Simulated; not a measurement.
Results of a calculation; reference values are marked as such.
Ionisation of At, [Hg] 6p5, to At+, [Hg] 6p4, under several functionals. Scalar-relativistic Kohn-Sham, spin-polarised, spherical densities, finite nucleus; open shells are filled with parallel spins first (spin-orbit coupling, left out, can overturn this in heavy ions); a radial shooting solver on a logarithmic mesh with Libxc functionals.

functional                                        E(At) (hartree)  Exc (hartree)  IE (eV)  -e(HOMO) (eV)  <r> HOMO (bohr)  IE error (eV)
LDA (Slater exchange, Perdew-Zunger correlation)      -22848.0147      -399.1678   10.293          6.619            2.639         +0.976
AM05                                                  -22848.5137      -399.6784    9.943          6.338            2.639         +0.625
B86b exchange with PBE correlation                    -22861.4661      -412.5521    9.974          6.372            2.645         +0.657
RPBE                                                  -22860.5537      -411.6512    9.857          6.287            2.650         +0.539
PBE                                                   -22859.9425      -411.0332    9.950          6.354            2.646         +0.633
LDA (Slater exchange, VWN5 correlation)               -22848.0396      -399.1929   10.255          6.594            2.639         +0.938
r2SCAN                                                -22862.6686      -411.6894   10.008          6.511            2.633         +0.690
BP86                                                  -22862.4019      -413.4813   10.115          6.499            2.641         +0.798

NIST Atomic Spectra Database: 9.318 eV (measured). Closest: RPBE. The Delta-SCF values span 0.44 eV, the total energies 14.65 hartree. The highest occupied level is 6p. Open shells are spherical and high-spin; term and fine-structure splittings are not resolved. Spin-orbit splitting is averaged out at the scalar-relativistic level.

Time and hardware: 16 timed runs behind this took 0.37 to 0.5 s of wall time each (median 0.44 s), on one thread of Intel Xeon Platinum 8259CL. The hosts were shared with other jobs.
